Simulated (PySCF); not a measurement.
## How the electrostatic solvation energy scales with the dielectric constant

System: oxirane (C2H4O), singlet, geometry from GFN2-xTB. Level: PBE/def2-SVP (PySCF). Sums are taken with unrounded values, so a last digit can differ.

IEF-PCM at a fixed geometry gives E(solvent) - E(gas) = -2.57 kcal/mol in dimethylsulfoxide (ε = 46.826). Other solvents: acetonitrile (ε = 35.688), tetrahydrofuran (ε = 7.4257).

Q: Estimate the other solvents by scaling with f(ε) = (ε - 1)/(2ε + 1) (Onsager, for a dipole).

A: f = 0.4842 for dimethylsulfoxide; each estimate is -2.57 × f(ε)/0.4842.
| solvent | f(ε) | estimate (kcal/mol) | IEF-PCM run (kcal/mol) |
|---|---|---|---|
| acetonitrile | 0.4793 | -2.54 | -2.54 |
| tetrahydrofuran | 0.4054 | -2.15 | -2.13 |
The scaling leaves out higher multipoles, the cavity's shape and the solute's polarisation. Cavity and dispersion terms are in neither column.
